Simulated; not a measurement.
The gradient vanishes at this geometry of CH5BO (drawn as BOC).

```xyz
8

B      0.5994    -0.1608    -1.2107
O     -0.2106    -0.6653    -0.2558
C     -0.5048     0.0567     0.9453
H      0.7787    -0.8511    -2.1792
H      1.1028     0.9303    -1.0703
H     -0.1814    -0.5473     1.8045
H      0.0075     1.0312     0.9603
H     -1.5917     0.2064     1.0060
```
Charge 0, spin multiplicity 1.

Task: Minimum or saddle, according to PBE/def2-TZVP, restricted?

Result: Minimum. Harmonic wavenumbers (cm⁻¹): 148, 393, 442, 909, 986, 1002 (the lowest ones).
